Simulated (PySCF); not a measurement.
How methods differ on the ionisation energy of Ac⁶⁹⁺

Ac⁶⁹⁺ [Ar] 3d2 [3d3/2^2, M_J = 2] → Ac⁷⁰⁺ [Ar] 3d1 [3d3/2^1, M_J = 3/2], as a difference of total energies. Calculation: PySCF 2.14, in an even-tempered Gaussian basis (15 s from 25 bohr⁻², ratio 2.8; 13 p from 32 bohr⁻², ratio 2.8; 8 d from 32 bohr⁻², ratio 2.8; 3 f from 100 bohr⁻², ratio 3); the two-component X2C-1e Hamiltonian. Correlated levels: [Ne] frozen; the 72 highest virtual spinors dropped. "Screened" scales the spin-orbit matrix elements by Boettger's factors to mimic the two-electron term; Breit and QED terms are absent.

| method | ionisation energy (eV) |
| --- | --- |
| GHF (spin-free) | 8215.0 |
| GMP2 (spin-free) | 8214.5 |
| GHF (screened spin-orbit) | 8316.5 |
| GMP2 (screened spin-orbit) | 8316.3 |

Breit and QED terms and the two-electron picture change are absent.

The spin-free rows relax to the high-spin LS determinant and lack the spin-orbit shift.

The labels give the starting determinants; with spin-orbit coupling the two ends relaxed to ⟨J²⟩ = 6.00, ⟨L²⟩ = 10.10, ⟨S²⟩ = 1.60 and ⟨J²⟩ = 3.75, ⟨L²⟩ = 6.13, ⟨S²⟩ = 0.88.

For comparison: 8310 ± 50 eV (theoretical estimate listed by NIST; NIST Atomic Spectra Database, ionization energies).
